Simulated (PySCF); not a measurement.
**U⁶⁹⁺: ionisation energy**

U⁶⁹⁺ [Ar] 3d5 [3d3/2^4 3d5/2^1, M_J = 5/2] → U⁷⁰⁺ [Ar] 3d4 [3d3/2^4, M_J = 0], as a difference of total energies. All numbers are calculated (PySCF 2.14, the two-component X2C-1e Hamiltonian, in an even-tempered Gaussian basis (15 s from 25 bohr⁻², ratio 2.8; 13 p from 32 bohr⁻², ratio 2.8; 8 d from 32 bohr⁻², ratio 2.8; 3 f from 110 bohr⁻², ratio 3)). Correlated levels: [Ne] frozen; the 72 highest virtual spinors dropped. "Screened" scales the spin-orbit matrix elements by Boettger's factors to mimic the two-electron term; Breit and QED terms are absent.

```json
{"method": "GHF (spin-free)", "ionisation energy (eV)": "8377.8"}
{"method": "GMP2 (spin-free)", "ionisation energy (eV)": "8377.7"}
{"method": "GHF (screened spin-orbit)", "ionisation energy (eV)": "8262.2"}
{"method": "GMP2 (screened spin-orbit)", "ionisation energy (eV)": "8262.0"}
```

Breit and QED terms and the two-electron picture change are absent.

The spin-free rows relax to the high-spin LS determinant and lack the spin-orbit shift.

The labels give the starting determinants; with spin-orbit coupling the two ends relaxed to ⟨J²⟩ = 8.75, ⟨L²⟩ = 7.24, ⟨S²⟩ = 2.65 and ⟨J²⟩ = 0.00, ⟨L²⟩ = 2.56, ⟨S²⟩ = 2.56.

For comparison: 8260 ± 50 eV (theoretical estimate listed by NIST; NIST Atomic Spectra Database, ionization energies).
